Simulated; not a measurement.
A set of 12 reactions (ligand exchange), with CCSD(T)/CBS values in kJ/mol:

```json
{"reaction": "`CO[SiH2]S[SiH](F)F` + `[SiH3]S` → `F[SiH](F)S[SiH3]` + `CO[SiH2]S`", "ΔE": "3.6"}
{"reaction": "`N[SiH2]S[Si](N)(F)F` + H–F → `N[Si](F)(F)F` + `N[SiH2]S`", "ΔE": "-75.1"}
{"reaction": "`[BH2][AlH][S]C` + `OC[SiH2]Br` → `BOC[SiH2]Br` + `C[S][AlH2]`", "ΔE": "-178.4"}
{"reaction": "`[SiH3]CC[SiH3]` + `NBO` → `OBN[SiH3]` + `CC[SiH3]`", "ΔE": "-54.3"}
{"reaction": "`OCO[SiH2]O` + H₂S → `OCO[SiH2]S` + H₂O", "ΔE": "40.6"}
{"reaction": "`[OH][GeH2][NH]CF` + CH₃NH₂ → `C[NH][GeH2][OH]` + `NCF`", "ΔE": "2.6"}
{"reaction": "`C=C[SiH2]C=N` + `O[SiH2]F` → `C=C[SiH2]O[SiH2]F` + `C=N`", "ΔE": "-122.1"}
{"reaction": "`FC1([SiH3])COC1` + `[OH][Cd][Br]` → `[SiH3][O][Cd][Br]` + `FC1COC1`", "ΔE": "-125.2"}
{"reaction": "`C[O][GeH]([OH])[OH]` + CH₃OH → `C[O][GeH]([OH])[O]C` + H₂O", "ΔE": "-4.2"}
{"reaction": "`CN([SiH3])[SiH2]O` + H–F → `F[SiH3]` + `CN[SiH2]O`", "ΔE": "-73.0"}
{"reaction": "`BN=C=C` + `CC(N)=O` → `BNC(C)=O` + `C=C=N`", "ΔE": "4.6"}
{"reaction": "`[SiH3][SiH2]Cl` + `[CH3][AlH][OH]` → `[CH3][AlH][O][SiH2][SiH3]` + HCl", "ΔE": "-11.0"}
```

Isolated molecules relaxed with PBE0-D4/def2-TZVP; ΔE leaves out vibrations. CBS: MP2 limit from def2 TZ/QZ plus the TZ coupled-cluster correction, frozen cores. This one scheme is used for every species. Functionals use def2-TZVPP. B3LYP here is the variant with VWN-RPA as its local correlation; programs differ in this. def2 core potentials past Kr. For Br, Cd, Ge outer-core shells are correlated without core-valence functions, which leaves a few kJ/mol of doubt a bond. Scalar relativity is left out up to krypton. One conformer a species, not always the lowest.

(1) Give the mean, mean absolute and largest difference (level minus CCSD(T)/CBS, kJ/mol) for: PBE-D4, r2SCAN-D4, B3LYP-D4, ωB97X-V, B2PLYP, PBE0, HF/def2-TZVPP, SCS-MP2/def2-TZVPP, CCSD(T)/def2-TZVPP, HF/def2-QZVPP, SCS-MP2/def2-QZVPP, HF/CBS(def2), MP2/CBS(def2), CCSD/CBS(def2). (Estimate.)

The largest T1 diagnostic in the set is 0.017, for `BN=C=C` (customary mark 0.02).

CCSD(T)/CBS is a level of theory with its own doubt, and the functionals carry their triple-zeta basis error, so these figures describe this set and don't rank the functionals.

Answers

(1) The program gave:
```csv
level,mean,mean absolute,largest
PBE-D4,7.4,9.1,18.9
r2SCAN-D4,1.7,3.3,14.9
B3LYP-D4,0.6,3.4,13.5
ωB97X-V,0.3,1.9,-6.8
B2PLYP,-1.7,5.9,-12.9
PBE0,3.7,6.0,13.6
HF/def2-TZVPP,-10.0,15.2,-36.8
SCS-MP2/def2-TZVPP,-2.9,4.6,-11.9
CCSD(T)/def2-TZVPP,-0.9,2.2,5.3
HF/def2-QZVPP,-10.7,16.1,-39.4
SCS-MP2/def2-QZVPP,-2.6,3.8,-9.3
HF/CBS(def2),-10.8,16.2,-39.8
MP2/CBS(def2),0.2,2.8,-7.0
CCSD/CBS(def2),-1.4,2.4,-6.4
```

Wall-clock times of runs on species here (2 to 14 atoms): PBE-D4/def2-TZVPP single point (46 runs), 0.2 to 7 s each on 2 to 4 threads, plus one NVIDIA H100 GPU for 6 of the runs; r2SCAN-D4/def2-TZVPP single point (46 runs), 0.45 to 10 s each on 2 to 4 threads, plus one NVIDIA H100 GPU for 6 of the runs; MP2/def2-QZVPP single point (34 runs), 3.9 to 41 s each on 2 to 4 threads, plus one NVIDIA H100 GPU for 5 of the runs; PBE0-D4/def2-TZVP vibrational analysis (31 runs), 0.8 s to 3.4 min each on 2 to 4 threads, plus one NVIDIA H100 GPU for 2 of the runs. They ran on various AMD EPYC, Arm Neoverse and Intel Xeon processors (where recorded). Some hosts and some GPUs were shared, so the times are rough. The program was a development build.
